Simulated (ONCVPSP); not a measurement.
Cd: excitation energies, all-electron against ONCV

ONCVPSP 4.0.1 input, shortened (lines: element, Z, core and valence counts, functional; n l f; lmax; l rc ep ncon nbas qcut; lloc lpopt rc5 dvloc0; l nproj debl; icmod fcfact rcfact), LDA (Perdew-Zunger), fully relativistic:

```
  Cd 48.00    6    3        3      upf
    1    0    2.00
    2    0    2.00
    2    1    6.00
    3    0    2.00
    3    1    6.00
    3    2   10.00
    4    0    2.00
    4    1    6.00
    4    2   10.00
    2
    0    1.40    0.00    4    9    8.90
    1    1.50    0.00    4    8   11.40
    2    1.55    0.00    4    8   10.20
    4    5    1.15    2.00
    0    2    0.40
    1    2    3.10
    2    2    0.30
    0    0.00    0.00
```

Open shells are filled in proportion to 2j + 1.

In the s channel the program set the typed energies aside and used -4.586, 0.250 Ha. In the d channel the program set the typed energies aside and used -1.118, 0.250 Ha (j = l + 1/2; the other j can differ).

Energies are relative to the spin-unpolarised reference configuration 4s2 4p6 4d10; without spin polarisation the order of configurations can differ from experiment. Not all tests gave a result: 1 of 4 tests not solved or not reliable.

| valence configuration | charge | ΔE all-electron (eV) | error AE − PS (meV) |
| --- | --- | --- | --- |
| 4s2 4p6 4d10 5s2 | 0 | -27.150 | -0.6 |
| 4s2 4p6 4d10 5s1 | +1 | -17.521 | -0.3 |
| 4s2 4p6 4d9 | +3 | 38.254 | +2.7 |

Timing: the ONCVPSP run behind this took 7 s of wall time on one thread (processor not recorded).
